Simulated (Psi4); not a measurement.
## A ladder of methods for BHSClF (SMILES FB(S)Cl)

The species is BHSClF (5 atoms), meant as a singlet with charge 0. SMILES: `FB(S)Cl`. Geometry: relaxed at PBE0-D4/def2-TZVP. This is one conformer, not always the lowest.

```tsv
atom	x (Å)	y (Å)	z (Å)
F	-0.5300	-1.1665	0.7149
B	-0.4251	-0.1510	-0.1196
S	1.0596	0.8510	-0.2110
Cl	-1.7763	0.2244	-1.1650
H	1.7217	0.1685	0.7392
```

Quantity: the vertical energy of the triplet above the singlet, in eV. The values are calculated.

```
              level                    kind  program  value (eV)  CPU time (all runs)
   revPBE/def2-SVPD                     GGA     Psi4        5.50                 36 s
   r2SCAN/def2-SVPD                meta-GGA     Psi4        5.60                 64 s
    B3LYP/def2-SVPD           global hybrid     Psi4        5.69                 38 s
     PBE0/def2-SVPD           global hybrid     Psi4        5.66                 37 s
CAM-B3LYP/def2-SVPD  range-separated hybrid     Psi4        5.79                 49 s
     CCSD/def2-SVPD   coupled cluster or CI     Psi4        5.98              2.3 min
```

The values span 5.50 to 5.98 eV. The second state's dipole differs much between rows, so they may not all be the same state. Times are those of the runs behind each value, whatever else they computed, on shared processors of several kinds: orders of magnitude only.

Run times: 12 timed runs behind this (inputs of 5 atoms) took 14 s to 1.9 min of wall time each (median 23 s), on one thread of AMD EPYC 9R45 (Zen 5) or Intel Xeon 6975P-C (Granite Rapids). Launch command of the longest: `psi4 --qcschema bclfhs.json -n 1 --memory 1600MB`. The hosts were shared with other jobs.
